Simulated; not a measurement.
Input (PBE0/def2-SVP):

Input:
```yaml
crystal:
  periodic: [false, false, false]
  atoms:
    - {symbol: In, position_ang: [-0.00000000, -0.00000000, -0.03725241]}
    - {symbol: H, position_ang: [0.00000000, 0.00000000, 1.82536805]}
basis:
  gaussian:
    orbitals: def2-SVP
hamiltonian:
  xc: {name: PBE0}
```

End of the output:

```
WARN dft: RAYON_NUM_THREADS=1 ignored (pool sized by the plan → 1); use --threads N
Functional definition: PBE0
integrals: 0.01 GiB planned
390 factors; integrals over basis functions are off by at most 5.4e-4 eV
mean field: 0.07 GiB planned
mean field evaluation 1: about -5188.8071 eV, gradient 1.0e1 eV
mean field evaluation 2: about -5189.0992 eV, gradient 6.5e0 eV
mean field evaluation 4: about -5189.3455 eV, gradient 5.6e-1 eV
mean field evaluation 8: about -5189.3457 eV, gradient 3.3e-3 eV
mean field -5189.34573517 eV, -190.7049383025 hartree, gradient 2.2e-5 eV, S^2 0.000000; 0 other end points of the search recorded, 0 dependent functions left out
reference -5189.34575864 eV, -190.7049391652 hartree; 11, 11 occupied and 20, 20 virtual orbitals, 390 factors
Total energy: -5189.34575864 eV, -190.7049391652 hartree
```
